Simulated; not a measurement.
Neutral europium, 63 electrons, occupied as [Xe] 4f7 6s1.5 7s0.5 (fractional occupations, a model configuration). All-electron calculation, Dirac Kohn-Sham, LDA (Slater exchange, VWN5 correlation), spin-unpolarised, spherical densities, point nucleus; open shells fill j = l - 1/2 first. Program: a radial shooting solver on a logarithmic mesh with Libxc functionals.

X-ray form factor f0, the Fourier transform of the density (f0(0) = 63):

sin(theta)/lambda (1/angstrom)  f0 (electrons)
0.05                                    61.312
0.1                                     58.549
0.15                                    55.216
0.2                                     51.761
0.25                                    48.344
0.3                                     45.088
0.4                                     39.370
0.5                                     34.716
0.6                                     30.859
0.8                                     24.814
1                                       20.604
1.25                                    17.260
1.5                                     15.010
2                                       11.337

Time and hardware: the calculation behind this took 0.22 s of wall time on one thread (processor not recorded).
